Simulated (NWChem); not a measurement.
```
                SMILES  formula  geometry optimised at
-  -------------------  -------  ---------------------
A           S[SiH](S)S   SiH4S3          PBE0/def2-SVP
B  [SH][TiH]([SH])[SH]   TiH4S3          PBE0/def2-SVP
C              CS[Te]F  CH3FSTe          PBE0/def2-SVP
D          C[O][Cd][I]  CH3CdIO          PBE0/def2-SVP
```

Problem. Rank by vertical ionisation energy (ΔSCF), lowest first, as NWChem gives it at PBE/def2-SVP; def2 core potentials past Kr. Flexible species stand in one conformer each, which need not be the lowest.

Solution. C (8.32 eV), D (8.67 eV), A (8.90 eV), B (9.41 eV)
